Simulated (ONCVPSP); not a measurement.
**molybdenum (Mo) ONCV: all-electron and pseudo phase curves**

```
Element                 : molybdenum (Mo)
Generator               : ONCVPSP 4.0.1
Type                    : optimised norm-conserving Vanderbilt (ONCV)
Functional              : PBEsol
Relativity              : scalar-relativistic
Frozen core             : [Ar] 3d10
Valence charge          : 14
Reference configuration : 4s2 4p6 4d6
Partial waves           : 4s: rc 1.80 bohr, ncon 5, nbas 9, qcut 8.3 1/bohr, 1 projector; 4p: rc 1.85 bohr, ncon 4, nbas 8, qcut 7.7 1/bohr, 1 projector; 4d: rc 1.70 bohr, ncon 3, nbas 7, qcut 6.2 1/bohr, 3 projectors, debl 1.2 Ha
Local potential         : polynomial inside 1.25 bohr (lpopt 3, dvloc0 0 Ha)
Core correction         : polynomial model core, fcfact 0.5
```

The phase is arctan(r·R′/R) of the radial function R(r), unwrapped; energies in Ha, scanned from -4 to 5 Ha. A pole is an energy at which the radial function vanishes at the test radius. The pseudo phase is shifted by a multiple of π to meet the all-electron one at the reference energy, and phase errors are pseudo minus all-electron; the curves can meet again beyond the range given. Levels narrower than the energy grid can be missing from the lists of poles.

Question: For each channel, where are the poles, and over which energies does the pseudopotential scatter like the atom?

Answer:

```tsv
channel	radius (bohr)	reference energy (Ha)	poles, all-electron	poles, pseudo	unbroken range about the reference energy with phases within 0.05 rad	phase error 1 Ha above the reference energy (rad)
s	1.83	-2.28	-1.93	-1.93, 3.26	below -0.1	-0.005
p	1.88	-1.34	-0.86	-0.87, 4.46	below 0.6	-0.007
d	1.73	-0.08	1.37	1.37	the whole range	-0.000
```

Phases in the p channel:

| E (Ha) | all-electron | pseudo |
| --- | --- | --- |
| -3.98 | 1.287 | 1.286 |
| -3.74 | 1.268 | 1.268 |
| -3.50 | 1.246 | 1.244 |
| -3.26 | 1.217 | 1.215 |
| -3.02 | 1.178 | 1.177 |
| -2.78 | 1.125 | 1.123 |
| -2.54 | 1.043 | 1.040 |
| -2.30 | 0.903 | 0.898 |
| -2.06 | 0.612 | 0.604 |
| -1.82 | -0.064 | -0.073 |
| -1.58 | -0.887 | -0.889 |
| -1.34 | -1.283 | -1.283 |
| -1.10 | -1.466 | -1.467 |
| -0.86 | -1.573 | -1.575 |
| -0.62 | -1.647 | -1.651 |
| -0.38 | -1.707 | -1.713 |
| -0.14 | -1.762 | -1.772 |
| 0.10 | -1.817 | -1.834 |
| 0.34 | -1.879 | -1.906 |
| 0.58 | -1.954 | -1.999 |
| 0.82 | -2.051 | -2.131 |
| 1.06 | -2.190 | -2.339 |
| 1.30 | -2.401 | -2.691 |
| 1.54 | -2.732 | -3.220 |
| 1.78 | -3.193 | -3.732 |
| 2.02 | -3.645 | -4.061 |
| 2.26 | -3.963 | -4.254 |
| 2.50 | -4.163 | -4.375 |
| 2.74 | -4.293 | -4.457 |
| 2.98 | -4.381 | -4.517 |
| 3.22 | -4.445 | -4.563 |
| 3.46 | -4.494 | -4.600 |
| 3.70 | -4.532 | -4.632 |
| 3.94 | -4.564 | -4.660 |
| 4.18 | -4.590 | -4.685 |
| 4.42 | -4.612 | -4.708 |
| 4.66 | -4.632 | -4.732 |
| 4.90 | -4.649 | -4.756 |

Run time: the ONCVPSP run behind this needed 4.2 s (wall time) on one thread (processor not recorded).
